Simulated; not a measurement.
`[SiH3]NCS` + `C#C[SiH2]CC` → `C#C[SiH2]C[SiH3]` + `CNCS`  (formal exchange of groups at the Si–N bond)

Program: an electronic-structure code. Geometries: PBE0-D4/def2-TZVP. ΔE: electronic, gas phase. CBS: MP2 limit from def2 TZ/QZ plus the TZ coupled-cluster correction, frozen cores. DFT in def2-TZVPP. B3LYP here is the variant with VWN-RPA as its local correlation; programs differ in this. Each species was taken in one conformer, which may not be the lowest.

```
             level  ΔE (kJ/mol)  difference from CCSD(T)/CBS
         r2SCAN-D4         63.2                         -0.9
           PBE0-D4         60.5                         -3.6
          B3LYP-D4         67.3                          3.2
            B2PLYP         65.6                          1.5
            r2SCAN         62.8                         -1.3
              PBE0         59.1                         -5.0
             B3LYP         64.7                          0.6
     HF/def2-TZVPP         67.6                          3.5
    MP2/def2-TZVPP         66.4                          2.3
SCS-MP2/def2-TZVPP         66.6                          2.5
CCSD(T)/def2-TZVPP         63.2                         -0.9
     HF/def2-QZVPP         67.9                          3.8
    MP2/def2-QZVPP         67.0                          2.9
      HF/CBS(def2)         67.9                          3.8
     MP2/CBS(def2)         67.3                          3.2
    CCSD/CBS(def2)         64.8                          0.7
       CCSD(T)/CBS         64.1                            0
```

Largest T1 diagnostic among the species: 0.012.

CCSD(T)/CBS has its own doubt, a few kJ/mol and more with outer-core shells, so smaller differences from it don't rank the levels.

Wall times of runs on species here (11 to 13 atoms): PBE0-D4/def2-TZVPP single point (4 runs), 2.4 to 3.7 s each; r2SCAN-D4/def2-TZVPP single point (4 runs), 3.7 to 6 s each; MP2/def2-QZVPP single point (4 runs), 15 to 31 s each; CCSD(T)/def2-TZVPP single point (4 runs), 71 s to 4.9 min each. They ran on 2 to 4 threads of various AMD EPYC and Arm Neoverse processors. The hosts were shared, so the times are rough. The program was a development build.
